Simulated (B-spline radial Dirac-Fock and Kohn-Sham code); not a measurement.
# How the binding energies of Sg¹⁰¹⁺ add up

System: seaborgium as Sg¹⁰¹⁺, configuration [He] 2s2 2p1 (predicted ground configuration); nuclear rms radius 5.9666 fm (A = 269).

Level of theory: Dirac-Fock energy differences between relaxed states, corrected for Breit and QED terms; a radial B-spline solver. Electron correlation is not included. Energies are counted from the vacuum level.

All terms are in eV, carry their sign (relaxation lowers the binding energy) and add up to the binding energy; ⟨r⟩ is the mean radius of the orbital in the initial state.

```
subshell  −ε (Koopmans)  relaxation    Breit      QED  binding energy  ⟨r⟩ (bohr)
      1s       181399.9      -13.17  -628.31  -435.55        180322.9       0.011
      2s        46233.5       -1.11   -79.07   -85.29         46068.0       0.043
      2p        40136.4       -0.97   -66.98   -15.47         40053.0       0.045
```

For the deepest level, K (1s), the Breit terms make up -0.348 % of the binding energy, QED -0.242 % and orbital relaxation -0.007 %.

Going to the tabulated ground configuration of the next ion removes an electron from L2,3 (2p), computed at 40053.0 eV. NIST lists 45700 ± 500 eV as the ionisation energy of this species (theoretical), +5647.03 eV from the computed value. Where a p, d or f shell is open in either ion the computed value averages over both j values and all terms, while the table refers to the lowest levels; that difference holds spin-orbit splitting (largest in heavy or highly charged ions), term energies where several electrons share open shells, and correlation, and it can reach 10 % or more.
